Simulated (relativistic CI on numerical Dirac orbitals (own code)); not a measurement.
Calculated at this level of theory: Dirac-Coulomb-Breit CI, KLI orbitals optimised for each configuration, model QED, unscaled Slater integrals (own radial code, finite nucleus).

The strongest absorption lines from the ground level of an ion, among the configurations computed and to levels below about 1480 eV (vacuum wavelength in nm, gf): 0.94374 (0.66), 0.98791 (0.027), 1.0233 (0.55), 1.0385 (0.2), 1.0753 (0.00058), 1.0927 (0.0002), 1.1389 (8.9e-06), 1.1928 (1.3e-05).

Question: Which ion is it?
A. Ts⁵⁵⁺
B. Bh⁴⁷⁺
C. Ts⁵⁷⁺
D. Ts⁵⁹⁺

Answer: C. Ts⁵⁷⁺ has 60 electrons and the ground level 4d10.4f14 1S_0; the strongest line goes to 4d9.4f14.5p 3D°_1. The pattern of lines fixes the number of electrons, and along that sequence the line energies rise steadily with the charge (about as its square where n changes within one kind of shell, about linearly where n is kept but much faster in heavy ions where fine structure, which grows about as Z⁴, sets the gap, and irregularly where shells cross), which fixes Z. Configurations outside the model, such as inner-shell arrays, can give stronger lines. At this charge energies of transitions that change n are usually good to better than 1 %, and those within a shell (Δn = 0) to a few per cent.

LS names give the leading component of a level, which can be under half, so a name can repeat, a term be missing and a line seem to break the LS rules.

Run time: the run behind this took 1.5 s of wall time on one thread (processor not recorded).
